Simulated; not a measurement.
All-electron atom: Ir in [Xe] 4f14 5d5.5 6s2 6p1.5 (fractional occupations, a model configuration).

Calculated with a radial shooting solver on a logarithmic mesh with Libxc functionals: scalar-relativistic Kohn-Sham, PBE, spin-unpolarised, spherical densities, finite nucleus; Fermi nuclear charge, rms radius 5.4032 fm.

Energy parts (hartree):
| part | energy |
|---|---|
| total | -17823.6735 |
| kinetic | 19807.0244 |
| electron-nucleus | -44201.3674 |
| Hartree | 6916.3110 |
| exchange-correlation | -345.6415 |

Orbitals (lengths in bohr, moments of r in powers of bohr; <r^-3> diverges for s and p1/2):
| orbital | occ. | eigenvalue (hartree) | <r^-3> | <r^4> |
|---|---|---|---|---|
| 1s | 2 | -2796.904 | - | 4.812e-07 |
| 2s | 2 | -489.5326 | - | 0.00007125 |
| 2p | 6 | -425.4411 | 23040 | 0.00005701 |
| 3s | 2 | -114.7062 | - | 0.002592 |
| 3p | 6 | -95.95526 | 5218 | 0.002822 |
| 3d | 10 | -75.28236 | 657.5 | 0.002173 |
| 4s | 2 | -24.68010 | - | 0.05919 |
| 4p | 6 | -18.52802 | 1238 | 0.07900 |
| 4d | 10 | -10.96253 | 135.2 | 0.1119 |
| 4f | 14 | -2.55356 | 25.01 | 0.2617 |
| 5s | 2 | -3.85837 | - | 1.652 |
| 5p | 6 | -2.25828 | 201.3 | 3.089 |
| 5d | 5.5 | -0.46195 | 12.11 | 16.94 |
| 6s | 2 | -0.34281 | - | 104.0 |
| 6p | 1.5 | -0.10741 | 13.45 | 516.9 |

The highest occupied level is 6p at -2.923 eV. Summed over all electrons, <r^2> = 79.36 bohr^2, which gives a Langevin (diamagnetic) susceptibility term of -62.9 x 10^-6 cm^3/mol. The electron density at the nucleus is 1.948e+06 e/bohr^3 (large components only). The density falls to 0.001 e/bohr^3 at r = 4.93 bohr.

The calculation behind this needed 0.12 s of wall time on one thread (processor not recorded).
